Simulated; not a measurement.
Spin states of CrC, started linear. Each multiplicity (1, 3, 5, 7) was relaxed separately from this start (or a copy with other small noise):

```xyz
2

Cr     0.0046     0.0139    -1.0604
C     -0.0046    -0.0139     1.0604
```

Charge 0. Energies are electronic, without zero-point terms. Only these multiplicities were tried. The multiplicity alone is fixed; the spatial state is the one that the search reached.

Results with CAM-B3LYP/def2-TZVP (unrestricted):

| state | ΔE (kcal/mol) | <S²> | point group | bonding | Hessian |
|---|---|---|---|---|---|
| broken-symmetry M_S = 0 state | 16.8 | 1.00 | C∞v | same bonds | minimum |
| triplet | 0.0 | 3.46 | C∞v | same bonds | minimum |
| quintet | 7.6 | 6.96 | C∞v | same bonds | minimum |
| septet | 25.3 | 12.66 | C∞v | same bonds | minimum |

- broken-symmetry M_S = 0 state: Bond lengths (Å): Cr1–C2 1.506.
- triplet: Distances (Å): Cr1–C2 1.667.
- quintet: Distances (Å): Cr1–C2 1.726.
- septet: Distances (Å): Cr1–C2 1.989.

broken-symmetry M_S = 0 state: With <S²> = 1.00, this M_S = 0 solution mixes singlet and triplet and is not a pure singlet.
triplet: <S²> is 3.46 against 2.00 for a pure state, so the energy is that of a mixture of spin states.
quintet: <S²> is 6.96 against 6.00 for a pure state, so the energy is that of a mixture of spin states.
septet: <S²> is 12.66 against 12.00 for a pure state, so the energy is that of a mixture of spin states.
